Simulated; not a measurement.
Consider the hydrogenolysis of a C–Si bond: `F[SiH](F)C#C[SiH3]` + H₂ → `C#C[SiH3]` + `F[SiH2]F`.

Program: an electronic-structure code. Geometries: PBE0-D4/def2-TZVP. ΔE: electronic, gas phase. CBS: MP2 limit from def2 TZ/QZ plus the TZ coupled-cluster correction, frozen cores. This one scheme is used for every species. DFT in def2-TZVPP.

```csv
level,ΔE (kcal/mol)
LDA (SPW92),5.7
BLYP,4.0
PBE0,4.2
LC-ωPBE,3.2
HF/def2-SVP,-0.4
CCSD(T)/def2-SVP,3.0
CCSD/def2-TZVPP,3.9
CCSD(T)/def2-TZVPP,5.0
```

(1) What does CCSD(T)/CBS give? (Best estimate.)

Largest T1 diagnostic among the species: 0.013.

## Answers

(1) The program gave: +5.3 kcal/mol. The listed levels differ from it by 0.4, -1.3, -1.1, -2.1, -5.7, -2.3, -1.4, -0.3 kcal/mol.

Leaving LDA and LC-ωPBE aside and taking each functional with its dispersion term where it has one, the values, not all of them listed here, spread over 3.1 kcal/mol, from ωB97X-V to revPBE-D4. From r2SCAN to r2SCAN0 (25 % exact exchange), in def2-TZVPP and without D4, ΔE moves by −1.2 kcal/mol.

CCSD(T)/CBS has its own doubt, a few kJ/mol and more with outer-core shells, so smaller differences from it don't rank the levels.

Wall-clock times of runs on species here (2 to 10 atoms): CCSD(T)/def2-SVP single point (4 runs), 0.1 to 6 s each; PBE0-D4/def2-TZVP vibrational analysis (4 runs), 0.15 s to 2.1 min each. They ran on 2 to 4 threads of Arm Neoverse V2 (where recorded). Some hosts were shared, so the times are rough. The program was a development build.
